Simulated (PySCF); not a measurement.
## Identify the compound

Molecular formula: C9H12N2. Simulated spectra:

¹H NMR (400 MHz, computed): δ 7.47 (m, 1H), 6.17 (m, 1H), 5.76 (m, 1H), 5.57 (m, 1H), 5.12 (m, 1H), 5.08 (d, 2H), 1.62 (m, 1H), 1.07 (m, 2H), 0.65 (m, 2H).

¹³C{¹H} NMR (computed): δ 151.1 (C), 142.3 (CH), 141.9 (CH), 122.6 (CH2), 103.5 (CH), 55.9 (CH2), 14.8 (CH2), 11.0 (CH).

No relativistic terms, equivalent nuclei averaged, one conformer, no solvent model. GFN2-xTB geometry; PBE0/pcSseg-1 with gauge-including orbitals; PySCF.

Shifts are taken against calculated references (same method and geometry level): ¹H, ¹³C against TMS.

Question: Choose the structure that fits.
A. CCc1cc(C2CC2)cnn1
B. C=CCn1nccc1C1CC1
C. C#Cc1cc(CCC)nn1C

Answer: B. 

- Rings plus π bonds: 5 (2 rings in the answer).
- 8 carbon signals for 9 carbons: some carbons are equivalent by symmetry or fast rotation.
- Carbon types of the structure: 1 × C, 4 × CH, 4 × CH2, which accounts for all hydrogens.
- δC 151.1: substituted aromatic carbon next to a ring nitrogen.
- δC 142.3: alkene CH; an sp2 carbon of a C=C bond.
- δC 141.9: aromatic CH next to a ring nitrogen; the adjacent pyridine-type nitrogen withdraws density from it.
- δC 122.6: terminal =CH2 carbon; as expected for a trigonal carbon in a double bond.
- δC 103.5: aromatic CH.

The others: CCc1cc(C2CC2)cnn1 would give 7 signals for carbon-bound and other non-exchanging H, not 9; C#Cc1cc(CCC)nn1C would give 9 carbon signals, not 8.

Shifts are as computed. Against solution values, carbons near 30 ppm lie about +3 ppm off and those near 130 ppm about +5 ppm. Of 1211 compounds with measured shifts, 218 miss one by over three times the rms of a fit or turn the order of signals round; such compounds aren't used in these exercises. Multiplicities follow the n + 1 count of equivalent neighbours, as no J values were calculated; m marks all less simple cases, F and P coupling included.

Cost: 3 timed runs behind this (PBE0/pcSseg-1 NMR shielding; inputs of 23 atoms) needed 54 s to 3 min of wall time each, on one thread of Arm Neoverse V1 (where recorded). Some hosts were shared with other jobs, which can slow a run.
